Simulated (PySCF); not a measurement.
## Field gradients at the hydrogen positions

Species: C5H8O2.
SMILES with atom numbers: `[CH3:1][O:2][C:3](=[O:4])[CH:5]1[CH2:6][CH2:7]1` (hydrogens: H8, H9, H10 on C1; H11 on C5; H12, H13 on C6; H14, H15 on C7)

Cartesian coordinates in Å at the PBE0-D3(BJ)/def2-TZVP level; atoms count from 1:
```xyz
15
C5H8O2 angstrom
C      2.7157    0.4667    0.0546
O      1.5543   -0.3064    0.3336
C      0.4001    0.2275   -0.0905
O      0.3291    1.2831   -0.6665
C     -0.7469   -0.6401    0.2407
C     -1.9137   -0.6263   -0.7134
C     -2.0411    0.0448    0.6012
H      2.6438    1.4514    0.5183
H      3.5519   -0.0903    0.4714
H      2.8425    0.5956   -1.0213
H     -0.5029   -1.5680    0.7394
H     -2.4232   -1.5676   -0.8726
H     -1.8019    0.0043   -1.5857
H     -2.6394   -0.4231    1.3721
H     -2.0171    1.1267    0.6142
```

Level: PBE0/pcSseg-2 (PySCF, non-relativistic); Q(2H) = 0.00286 b; rigid geometry, the same for H and D, with no vibrational averaging.

Question: Rank these positions by the coupling χzz of a deuteron there, largest first.
A. H8 (methyl hydrogen)
B. H9 (methyl hydrogen)
C. H14 (methylene hydrogen)

Answer: C (201 kHz), B (191 kHz), A (187 kHz).

Question: Tabulate Vzz, the asymmetry η and χzz = 234.96 MHz × Q × Vzz for every hydrogen position.

Answer: 
| atom | bonded to | bond length (Å) | Vzz (au) | η | χzz (kHz) |
| --- | --- | --- | --- | --- | --- |
| H8 | C1 | 1.091 | 0.2778 | 0.10 | 187 |
| H9 | C1 | 1.088 | 0.2846 | 0.08 | 191 |
| H10 | C1 | 1.091 | 0.2777 | 0.10 | 187 |
| H11 | C5 | 1.081 | 0.2966 | 0.09 | 199 |
| H12 | C6 | 1.082 | 0.2997 | 0.06 | 201 |
| H13 | C6 | 1.082 | 0.2948 | 0.05 | 198 |
| H14 | C7 | 1.082 | 0.2995 | 0.06 | 201 |
| H15 | C7 | 1.082 | 0.2949 | 0.05 | 198 |

Geometry: PBE0-D3(BJ)/def2-TZVP, one conformer, isolated molecule.

The run behind these numbers computed NMR shieldings as well. Time: 71 s (grids of density and orbitals included); peak memory 1.5 GiB. Hardware: Arm Neoverse V2, one thread, on a shared host.
